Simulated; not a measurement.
Nudged elastic band run: BF$_{3}$H$_{2}$

Input:

```yaml
crystal:
  periodic: [false, false, false]
  atoms:
    - { symbol: B, position_ang: [-0.009512, 0.435378, 0.016652] }
    - { symbol: F, position_ang: [-0.016007, 0.811025, 1.273048] }
    - { symbol: F, position_ang: [1.127842, 0.288369, -0.617865] }
    - { symbol: F, position_ang: [-1.141018, 0.227367, -0.611208] }
    - { symbol: H, position_ang: [0.08549, -2.313222, 0.696247] }
    - { symbol: H, position_ang: [0.064604, -1.974816, 1.377326] }
basis:
  gaussian: { orbitals: def2-SVP }
hamiltonian:
  xc: pbe0
neb:
  order_check: false
  images: 7
  f_tol: 0.05
  max_iterations: 60
  spring: 20.0
  final_atoms:
    - { symbol: B, position_ang: [-0.12978015, -0.59258795, -0.36597553] }
    - { symbol: F, position_ang: [-0.15852225, -0.32731215, 1.91148115] }
    - { symbol: F, position_ang: [1.12365309, -0.15134438, -0.29239913] }
    - { symbol: F, position_ang: [-1.06083237, 0.29371035, -0.63743682] }
    - { symbol: H, position_ang: [-0.36247074, -1.76954968, -0.35969449] }
    - { symbol: H, position_ang: [0.69935142, 0.02118481, 1.87822481] }
  initial_path:
    images:
      - { positions_ang: [[-0.009512, 0.435378, 0.016652], [-0.016007, 0.811025, 1.273048], [1.127842, 0.288369, -0.617865], [-1.141018, 0.227367, -0.611208], [0.08549, -2.313222, 0.696247], [0.064604, -1.974816, 1.377326]] }
      - { positions_ang: [[-0.00743465, 0.32804993, 0.01433193], [-0.01255942, 0.60251486, 1.37406555], [1.13145436, 0.22162627, -0.6263405], [-1.14173729, 0.1739552, -0.62172829], [0.08051041, -2.08848748, 0.63532174], [0.06116559, -1.76355779, 1.35854958]] }
      - { positions_ang: [[-0.00535731, 0.22072187, 0.01201186], [-0.00911184, 0.39400473, 1.47508309], [1.13506673, 0.15488354, -0.634816], [-1.14245657, 0.1205434, -0.63224858], [0.07553083, -1.86375296, 0.57439648], [0.05772717, -1.55229957, 1.33977315]] }
      - { positions_ang: [[-0.00327996, 0.1133938, 0.00969179], [-0.00566427, 0.18549459, 1.57610064], [1.13867909, 0.08814081, -0.6432915], [-1.14317586, 0.0671316, -0.64276888], [0.07055124, -1.63901845, 0.51347122], [0.05428876, -1.34104136, 1.32099673]] }
      - { positions_ang: [[-0.00120262, 0.00606574, 0.00737172], [-0.00221669, -0.02301554, 1.67711818], [1.14229145, 0.02139808, -0.65176699], [-1.14389515, 0.0137198, -0.65328917], [0.06557166, -1.41428393, 0.45254596], [0.05085035, -1.12978315, 1.3022203]] }
      - { positions_ang: [[-0.033347, -0.14359768, -0.08596509], [-0.04129308, -0.09908969, 1.73570892], [1.13763186, -0.02178754, -0.56192503], [-1.12312945, 0.08371744, -0.64932608], [-0.04143894, -1.50310037, 0.24948585], [0.21297561, -0.84204116, 1.44622143]] }
      - { positions_ang: [[-0.06549138, -0.29326111, -0.17930191], [-0.08036947, -0.17516384, 1.79429967], [1.13297227, -0.06497315, -0.47208306], [-1.10236376, 0.15371508, -0.64536299], [-0.14844954, -1.5919168, 0.04642574], [0.37510088, -0.55429917, 1.59022256]] }
      - { positions_ang: [[-0.09763576, -0.44292453, -0.27263872], [-0.11944586, -0.251238, 1.85289041], [1.12831268, -0.10815877, -0.38224109], [-1.08159806, 0.22371272, -0.64139991], [-0.25546014, -1.68073324, -0.15663438], [0.53722615, -0.26655718, 1.73422369]] }
      - { positions_ang: [[-0.12978015, -0.59258795, -0.36597553], [-0.15852225, -0.32731215, 1.91148115], [1.12365309, -0.15134438, -0.29239913], [-1.06083237, 0.29371035, -0.63743682], [-0.36247074, -1.76954968, -0.35969449], [0.69935142, 0.02118481, 1.87822481]] }
```

Launched with:

```bash
$ dft run input.yaml --threads 1 --pin off --max-ram 2048MiB --backend cpu --events-out ev --progress --plain --runs-dir out
```

Output, in part (warnings, iteration lines, the closing report on the highest movable image, with atoms numbered from 0):

```
NEB end point (image 0): max|allowed force component| = 6.934e-3 eV/Å (the criterion of neb.relax_end_points is 1.000e-2)
NEB end point (image 8): max|allowed force component| = 1.320e-2 eV/Å (the criterion of neb.relax_end_points is 1.000e-2)
NEB iter   1: max|band force component| = 4.853e1 eV/Å  barrier→ = 8.7405 eV  barrier← = 7.5832 eV  Δτ_max = 0.1996 Å  (210 SCF iters)
NEB iter   2: max|band force component| = 3.934e0 eV/Å  barrier→ = 1.9596 eV  barrier← = 0.8023 eV  Δτ_max = 0.1997 Å  (229 SCF iters)
NEB iter   3: max|band force component| = 2.532e0 eV/Å  barrier→ = 2.1726 eV  barrier← = 1.0153 eV  Δτ_max = 0.1653 Å  (200 SCF iters)
NEB iter   4: max|band force component| = 2.574e0 eV/Å  barrier→ = 2.0500 eV  barrier← = 0.8926 eV  Δτ_max = 0.0832 Å  (192 SCF iters)
NEB iter   5: max|band force component| = 8.391e-1 eV/Å  barrier→ = 1.7570 eV  barrier← = 0.5996 eV  Δτ_max = 0.0975 Å  (195 SCF iters)
NEB iter   6: max|band force component| = 8.503e-1 eV/Å  barrier→ = 1.6517 eV  barrier← = 0.4944 eV  Δτ_max = 0.0490 Å  (190 SCF iters)
NEB iter   7: max|band force component| = 7.578e-1 eV/Å  barrier→ = 1.5987 eV  barrier← = 0.4413 eV  CI = image 4  Δτ_max = 0.1000 Å  (193 SCF iters)
NEB iter   8: max|band force component| = 8.814e-1 eV/Å  barrier→ = 1.8069 eV  barrier← = 0.6496 eV  CI = image 4  Δτ_max = 0.0492 Å  (194 SCF iters)
NEB iter   9: max|band force component| = 6.546e-1 eV/Å  barrier→ = 1.8789 eV  barrier← = 0.7216 eV  CI = image 4  Δτ_max = 0.0492 Å  (189 SCF iters)
NEB iter  10: max|band force component| = 3.241e-1 eV/Å  barrier→ = 1.9103 eV  barrier← = 0.7529 eV  CI = image 4  Δτ_max = 0.0487 Å  (191 SCF iters)
NEB iter  11: max|band force component| = 5.690e-1 eV/Å  barrier→ = 1.9076 eV  barrier← = 0.7503 eV  CI = image 4  Δτ_max = 0.0245 Å  (196 SCF iters)
NEB iter  12: max|band force component| = 1.309e-1 eV/Å  barrier→ = 1.9060 eV  barrier← = 0.7487 eV  CI = image 4  Δτ_max = 0.0485 Å  (193 SCF iters)
NEB iter  13: max|band force component| = 3.152e-1 eV/Å  barrier→ = 1.9048 eV  barrier← = 0.7475 eV  CI = image 4  Δτ_max = 0.0218 Å  (168 SCF iters)
NEB iter  14: max|band force component| = 3.746e-2 eV/Å  barrier→ = 1.9042 eV  barrier← = 0.7469 eV  CI = image 4  Δτ_max = 0.0000 Å  (330 SCF iters)
Total energy: -8846.12269944 eV, -325.0890130871 hartree
Atom 0 at     0.013640    -0.268056     0.004502 Å, force     0.007310    -0.002056    -0.005591 eV/Å
Atom 1 at     0.016976     0.097931     1.567562 Å, force    -0.000627    -0.026682    -0.006109 eV/Å
Atom 2 at     1.152135     0.122870    -0.545464 Å, force     0.022549    -0.008430     0.011643 eV/Å
Atom 3 at    -1.141541     0.087062    -0.534596 Å, force    -0.024102    -0.010046     0.018453 eV/Å
Atom 4 at     0.035823    -1.562304     0.354161 Å, force     0.001612     0.000967    -0.010102 eV/Å
Atom 5 at     0.034367    -1.003402     1.288035 Å, force    -0.006742     0.046248    -0.008295 eV/Å
Dipole moment:     0.006999    -0.366857     0.236894 e Å
```

It converged. Another band between the same ends (7 images) ends at a top of the same energy, where a vibrational analysis finds 1 clearly imaginary mode. The orbitals stay closed-shell, which can raise the energy where a bond breaks towards radicals; this wasn't checked here.

Final band (atoms are numbered from 1 in the order of the input):

```json
{"image": "0", "path coordinate (Å)": "0.00", "energy (kcal/mol)": "0.0", "B1–F2 (Å)": "1.31", "H5–H6 (Å)": "0.76", "B1–H5 (Å)": "2.83"}
{"image": "1", "path coordinate (Å)": "0.46", "energy (kcal/mol)": "0.4", "B1–F2 (Å)": "1.31", "H5–H6 (Å)": "0.76", "B1–H5 (Å)": "2.42"}
{"image": "2", "path coordinate (Å)": "0.91", "energy (kcal/mol)": "3.8", "B1–F2 (Å)": "1.32", "H5–H6 (Å)": "0.76", "B1–H5 (Å)": "2.02"}
{"image": "3", "path coordinate (Å)": "1.37", "energy (kcal/mol)": "19.8", "B1–F2 (Å)": "1.39", "H5–H6 (Å)": "0.81", "B1–H5 (Å)": "1.61"}
{"image": "4", "path coordinate (Å)": "1.82", "energy (kcal/mol)": "43.9", "B1–F2 (Å)": "1.61", "H5–H6 (Å)": "1.09", "B1–H5 (Å)": "1.34"}
{"image": "5", "path coordinate (Å)": "2.46", "energy (kcal/mol)": "30.4", "B1–F2 (Å)": "2.07", "H5–H6 (Å)": "1.75", "B1–H5 (Å)": "1.22"}
{"image": "6", "path coordinate (Å)": "3.10", "energy (kcal/mol)": "28.2", "B1–F2 (Å)": "2.27", "H5–H6 (Å)": "2.53", "B1–H5 (Å)": "1.21"}
{"image": "7", "path coordinate (Å)": "3.73", "energy (kcal/mol)": "27.7", "B1–F2 (Å)": "2.28", "H5–H6 (Å)": "2.88", "B1–H5 (Å)": "1.20"}
{"image": "8", "path coordinate (Å)": "4.37", "energy (kcal/mol)": "26.7", "B1–F2 (Å)": "2.29", "H5–H6 (Å)": "3.06", "B1–H5 (Å)": "1.20"}
```

The run took 2.2 min on 1 thread of Arm Neoverse V2, with other jobs on the host, peak memory 0.12 GiB.
